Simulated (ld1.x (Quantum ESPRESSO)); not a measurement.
# Scattering properties, TM potential for Cf

ld1.x (Quantum ESPRESSO) 7.5 input, shortened:

```
&input
   title='Cf', zed=98., rel=0, dft='PZ', iswitch=3,
   config='[Rn] 5f9 6d1 7s2 7p0'
 /
 &inputp
   pseudotype=2, tm=.true., lloc=0,
   nlcc=.true., new_core_ps=.true.
 /
3
6P  2  1   6.00   0.00  2.70  2.70  0.0
6D  3  2   1.00   0.00  3.45  3.45  0.0
6S  1  0   2.00   0.00  2.55  2.55  0.0
 &test
   configts(1)='6s2 6p6 6d1 7s2 7p0'
 /
```

Occupied shells without a wave of their own: 7s. They enter only through the test configuration that unscreens the potential, and ld1.x also counts them in the model core charge.

The phase is arctan(r·u′/u) with u = r·R(r), unwrapped; energies in Ry, scanned from -5 to 5 Ry. A pole is an energy at which the radial function vanishes at the test radius. The pseudo phase is shifted by a multiple of π to meet the all-electron one at the reference energy, and phase errors are pseudo minus all-electron; the curves can meet again beyond the range given. Levels narrower than the energy grid can be missing from the lists of poles.

| channel | radius (bohr) | reference energy (Ry) | poles, all-electron | poles, pseudo | unbroken range about the reference energy with phases within 0.05 rad | phase error 1 Ry above the reference energy (rad) |
| --- | --- | --- | --- | --- | --- | --- |
| s | 3.75 | -3.03 | -3.02, 1.05 | -2.85, 0.48, 3.81 | not even at the reference energy | -3.130 |
| p | 3.75 | -1.86 | -1.82, 1.77 | -1.64, -0.58, 3.62 | not even at the reference energy | -3.396 |
| d | 3.75 | -0.28 | 0.01, 3.31 | 0.22, 3.43 | not even at the reference energy | -3.057 |

A Bessel basis up to 400 Ry misses an occupied level by 0.11 Ry, so cutoffs and ghosts were not judged. The potential misses its own reference levels by up to 2.6 eV, so it is not fit for use. ld1.x takes every shell without a wave as core, so the model core holds the 7s electrons as well and exchange and correlation see them twice. This cancels in the reference configuration, but the file is broken for other ones, and its errors say nothing about a proper core correction.

Phases in the p channel:

```
E (Ry)  all-electron   pseudo
 -5.00         1.445   -1.694
 -4.48         1.437   -1.702
 -3.96         1.427   -1.711
 -3.44         1.414   -1.723
 -2.92         1.395   -1.740
 -2.40         1.363   -1.766
 -1.88        -0.683   -1.846
 -1.36        -1.793   -4.927
 -0.84        -1.883   -5.335
 -0.32        -2.090   -8.022
  0.20        -3.163   -8.176
  0.72        -4.384   -8.479
  1.24        -4.615   -9.758
  1.76        -4.711  -10.630
  2.28        -4.778  -10.834
  2.80        -4.851  -10.921
  3.32        -4.978  -10.973
  3.84        -5.476  -11.011
  4.36        -7.282  -11.045
  4.88        -7.643  -11.082
```

Timing: the run behind this took 2.6 s of wall time on one thread (processor not recorded).
